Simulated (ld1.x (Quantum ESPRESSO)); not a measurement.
**What the settings do to the TM potential of plutonium**

Base potential:

ld1.x (Quantum ESPRESSO) 7.5 input, shortened:

```
&input
   title='Pu', zed=94., rel=1, dft='PBESOL', iswitch=3,
   config='[Rn] 5f6 6d0 7s0 7p0'
 /
 &inputp
   pseudotype=2, tm=.true., lloc=0,
   nlcc=.true., rcore=1.00
 /
4
6P  2  1   6.00   0.00  2.20  2.20  0.0
6D  3  2   0.00   0.00  4.05  4.05  0.0
5F  4  3   6.00   0.00  1.50  1.50  0.0
7S  1  0   0.00   0.00  3.10  3.10  0.0
 &test
   configts(1)='5f6 6p6 6d0 7s0 7p0'
 /
```

All-electron outer shells of the reference configuration (PBEsol, scalar-relativistic, ld1.x):

| shell | level (eV) | outermost node (bohr) | outermost maximum (bohr) |
| --- | --- | --- | --- |
| 5d | -119.14 | 0.41 | 0.76 |
| 6s | -62.48 | 0.75 | 1.29 |
| 6p | -35.78 | 0.85 | 1.56 |
| 5f | -15.23 | 0.42 | 0.99 |
| 7s | -14.46 | 1.68 | 3.14 |
| 6d | -13.09 | 1.03 | 2.27 |
| 7p | -9.55 | 2.10 | 4.08 |

Cutoffs, loose and tight: the cutoffs (Ry, on a coarse ladder) from which the occupation-weighted sum of valence levels, in a spherical-Bessel basis at the reference potential, stays within 10 and 1 mRy of its value at 400 Ry. They do not see the model core or the augmentation charge, which bear on the density cutoff. Test errors are all-electron minus pseudo excitation energies from the reference, over the configurations 5f6 6p6 6d0 7s2 7p0; 5f6 6p6 6d0 7s1 7p0; 5f5 6p6 6d0 7s0 7p0; 5f4 6p6 6d0 7s0 7p0; 5f6 6p6 6d1 7s1 7p0; 5f6 6p6 6d0 7s1 7p1; 5f7 6p6 6d0 7s0 7p0. A dash means not determined; rows that change the core or the reference have their own tests. The largest error is taken over the tests solved by every variant that gives reliable tests at all: 5f4 6p6 6d0 7s0 7p0; 5f5 6p6 6d0 7s0 7p0; 5f6 6p6 6d0 7s1 7p0; 5f6 6p6 6d0 7s1 7p1; 5f6 6p6 6d0 7s2 7p0; 5f7 6p6 6d0 7s0 7p0.

A true bound ghost makes a file unfit for plane-wave use even where its test errors are small: the radial tests pick states by their node count and pass the ghost by.

```csv
change,outcome,"cutoff, loose","cutoff, tight",bound ghosts,largest test error (meV)
base,generated,110 Ry,140 Ry,none,-1820
"all radii but the core radius scaled by about 0.74 (s 2.28, p 1.62, d 2.98, f 1.10 bohr)",generated,160 Ry,180 Ry,s (extra level of the local part),-1852
"all radii but the core radius scaled by about 0.84 (s 2.62, p 1.86, d 3.42, f 1.26 bohr)",generated,140 Ry,160 Ry,none,-1849
"all radii but the core radius scaled by about 0.88 (s 2.74, p 1.94, d 3.58, f 1.32 bohr)",generated,140 Ry,160 Ry,none,-1884
"all radii but the core radius scaled by about 1.04 (s 3.24, p 2.30, d 4.22, f 1.56 bohr)",generated,110 Ry,120 Ry,none,-1752
"all radii but the core radius scaled by about 1.10 (s 3.40, p 2.42, d 4.44, f 1.64 bohr)",generated,100 Ry,120 Ry,none,-1671
"all radii but the core radius scaled by about 1.17 (s 3.64, p 2.58, d 4.76, f 1.76 bohr)",generated,100 Ry,110 Ry,none,-1561
"all radii but the core radius scaled by about 1.25 (s 3.86, p 2.74, d 5.06, f 1.88 bohr)",generated,90 Ry,100 Ry,none,-1437
"all radii but the core radius scaled by about 1.31 (s 4.06, p 2.88, d 5.32, f 1.96 bohr)",generated,80 Ry,100 Ry,none,-1335
"all radii but the core radius scaled by about 1.39 (s 4.32, p 3.06, d 5.64, f 2.10 bohr)",generated,80 Ry,100 Ry,none,-1225
```

Reading the sweep of the scale of all radii but the core radius (base = 1) (base included, trends over the rows without a ghost): The loose cutoff falls from 140 Ry at 0.84 to 80 Ry at 1.39. A larger radius leaves more room for a smooth pseudo-wave, so fewer plane waves are needed; a smaller one forces it to follow the all-electron wave where it bends sharply. The median size of the test errors (rows with all tests solved) is not monotonic: lowest 136.1 meV at 0.84, highest 199.9 meV at 1.04. Bound ghosts are found at 0.74.

Timing: 10 timed runs behind this took 2.6 to 3.7 s of wall time each (median 2.6 s), on one thread (processor not recorded).
